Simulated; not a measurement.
Reactions of `N[SiH]([SiH3])O[SiH3]`.

Isolated molecules relaxed with PBE0-D4/def2-TZVP; ΔE leaves out vibrations. CCSD(T)/CBS adds triple-zeta CCSD(T) − MP2 to the extrapolated MP2 energy (def2 sets, frozen cores). This one scheme is used for every species. DFT in def2-TZVPP. One conformer a species, not always the lowest. Close contacts that the SMILES don't draw, and that count in the energies: Cl···B 2.18 Å in `B[SiH](N)Cl`.

```json
{"reaction": "`N[SiH]([SiH3])O[SiH3]` + `B[SiH](N)Cl` → `N[SiH]([SiH3])Cl` + `BO[SiH](N)[SiH3]`", "ωB97X-V (kJ/mol)": "-65", "PBE0-D4 (kJ/mol)": "-62", "PBE-D4 (kJ/mol)": "-59"}
{"reaction": "`N[SiH]([SiH3])O[SiH3]` + `BF` → `N[SiH]([SiH3])BF` + `O[SiH3]`", "ωB97X-V (kJ/mol)": "148", "PBE0-D4 (kJ/mol)": "135", "PBE-D4 (kJ/mol)": "126"}
{"reaction": "`N[SiH]([SiH3])O[SiH3]` + H₂ → `[SiH3]O[SiH2][SiH3]` + NH₃", "ωB97X-V (kJ/mol)": "44", "PBE0-D4 (kJ/mol)": "43", "PBE-D4 (kJ/mol)": "44"}
{"reaction": "`N[SiH]([SiH3])O[SiH3]` → `N[Si](O)([SiH3])[SiH3]`", "ωB97X-V (kJ/mol)": "109", "PBE0-D4 (kJ/mol)": "92", "PBE-D4 (kJ/mol)": "82"}
{"reaction": "`N[SiH]([SiH3])O[SiH3]` + BH₃ → `B[SiH]([SiH3])O[SiH3]` + NH₃", "ωB97X-V (kJ/mol)": "78", "PBE0-D4 (kJ/mol)": "66", "PBE-D4 (kJ/mol)": "58"}
```

Q: Give the CCSD(T)/CBS values in the same order. (Estimate.)

A: the program gave: -63, 151, 45, 111, 77 kJ/mol.

Largest T1 diagnostic: 0.014, for `N[SiH]([SiH3])BF`.

Wall-clock times of runs on species here: PBE0-D4/def2-TZVP relaxation (13 runs), 0.15 s to 3.1 min each. They ran on 2 to 4 threads of various AMD EPYC, Arm Neoverse and Intel Xeon processors (where recorded), plus one NVIDIA H100 GPU for 2 of the runs. Some shared hosts and GPUs; development build.
